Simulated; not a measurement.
`O[SiH2]B(O)F`. The species carries charge 0 and has multiplicity 1.

```xyz
9

O     1.203   -1.202   -1.322
Si    1.030   -0.254    0.021
B    -0.905    0.333    0.253
O    -1.343    0.882    1.402
F    -1.770    0.191   -0.764
H     0.671   -0.976   -2.087
H     1.495   -1.068    1.171
H     1.892    0.962   -0.055
H    -2.274    1.133    1.381
```

(1) List the harmonic frequencies (cm⁻¹, unscaled) at PBE0-D4/def2-TZVP. (Best estimate.)

(2) Is this a minimum?

(3) Give the ideal-gas thermochemistry at 298.15 K and 1 bar (rigid rotor, harmonic oscillator; point group C1, symmetry number 1).

(4) And at 400, 500, 600, 800 and 1000 K?

Results:

(1) The program gave: 42, 97, 179, 279, 335, 384, 580, 592, 661, 732, 811, 886, 915, 954, 985, 1268, 1394, 2185, 2237, 3822, 3926.

(2) Yes, all 21 modes are real.

(3) Zero-point energy 139.1 kJ/mol; H(298) − E = 160.1 kJ/mol; entropy 349.3 J/(mol·K), of which translation 165.5, rotation 112.0, vibration 71.8; G(298) − E = 55.9 kJ/mol. Modes under 100 cm⁻¹ are hindered rotations or soft bends, so the harmonic entropy is rough.

(4) 
```csv
T (K),H − E (kJ/mol),S (J/mol/K),G − E (kJ/mol)
400,171.8,382.8,18.6
500,184.8,412.0,-21.2
600,199.1,437.9,-63.7
800,230.1,482.5,-155.9
1000,263.5,519.7,-256.2
```

Wall times of runs on this molecule (9 atoms): PBE0-D4/def2-TZVP relaxation, 56 s; PBE0-D4/def2-TZVP vibrational analysis, 2.2 min. They ran on 2 threads of Arm Neoverse V2. The hosts were shared, and the program was a development build.
